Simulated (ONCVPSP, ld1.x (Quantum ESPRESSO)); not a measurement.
## Hardness and transferability of assorted potentials

Generated with ld1.x 7.5 (TM, RRKJ, ultrasoft, PAW), atompaw 4.2 or ONCVPSP 4.0.1. The cutoff is in Ry: for ld1.x and atompaw files where the sum of valence levels is converged to 10 mRy in a Bessel basis, for ONCV files where the hardest occupied wave has 1 mHa per electron of residual kinetic energy. The error is the largest all-electron minus pseudo excitation energy over each file’s own test configurations (ionisations up to +4, promotions, holes and added fractions of an electron), all of which were solved. The labels leave out finer settings (local radius, basis sizes, second energies), which also bear on the numbers. Spin-polarised tests are not counted. The rows are a selection from randomly drawn settings: files with unsolved tests, undetermined cutoffs or missed reference levels are left out.

A true bound ghost makes a file unfit for plane-wave use even where its test errors are small: the radial tests pick states by their node count and pass the ghost by.

```csv
element,potential,cutoff (Ry),largest error (meV),bound ghosts
Ne,"ONCV, PBE, scalar-relativistic, rc 0.70/1.15 (sp), local smoothed, core correction yes, reference 2s2 2p6, qcut 10.6/9.9, projectors 2/2",194,+1984,none
Mg,"ONCV, PW91, scalar-relativistic, rc 1.10/0.75/1.00 (spd), local smoothed, core correction yes, reference 2s2 2p6 3s2, qcut 10.7/22.5/11, projectors 2/2/3",298,-0.7,none
Co,"ONCV, PBE, scalar-relativistic, rc 2.50/2.55/1.25 (spd), local smoothed, core correction no, reference 3d7 4s2, qcut 3.2/3.7/9.8, projectors 2/2/3",99,+163,s
Sb,"ONCV, PBE, scalar-relativistic, rc 1.35/1.40/1.30 (spd), local d, core correction no, reference 4s2 4p6 4d10 5s1 5p4, qcut 9/10.6/9.4, projectors 2/2/0",82,-3.7,none
Ba,"TM, PBEsol, scalar-relativistic, rc 5.76/5.00/4.12 (spd), local s, core correction no, reference 5d0 6s2 6p0",6,+93,none
Au,"TM, Wu–Cohen, scalar-relativistic, rc 2.10/2.60/1.35 (spd), local p, core correction yes, reference 5d10 6s1 6p0",60,-649,none
Np,"ONCV, PBE, scalar-relativistic, rc 2.65/2.70/4.00/1.70 (spdf), local smoothed, core correction yes, reference 5f4 6s2 6p6 6d1 7s1.5 7p0.5, qcut 5.5/5.9/3.3/12.2, projectors 2/2/2/1",96,-13,none
Am,"ONCV, PBE, scalar-relativistic, rc 1.90/2.40/2.15/1.50 (spdf), local smoothed, core correction no, reference 5f7 6s2 6p6, qcut 4.9/6.5/4.9/11.9, projectors 2/2/2/1",105,-57,s
```

Fill in the row for U: ONCV, PBE, scalar-relativistic, rc 2.35/2.75/3.60/1.40 (spdf), local smoothed, core correction no, reference 5f3 6s2 6p6 6d1 7s1.5 7p0.5, qcut 4/6.3/3.8/8.5, projectors 2/2/2/1.

cutoff 163 Ry, largest error -50 meV, bound ghosts: s, p.

Fill in the row for He: RRKJ, PBE, non-relativistic, rc 0.40/0.30 (sp), local s, core correction no, reference 1s2.

cutoff 230 Ry, largest error +0.8 meV, bound ghosts: none.

Cost: 10 timed runs behind this took 1.7 to 9.1 s of wall time each (median 4.2 s), on one thread (processor not recorded).
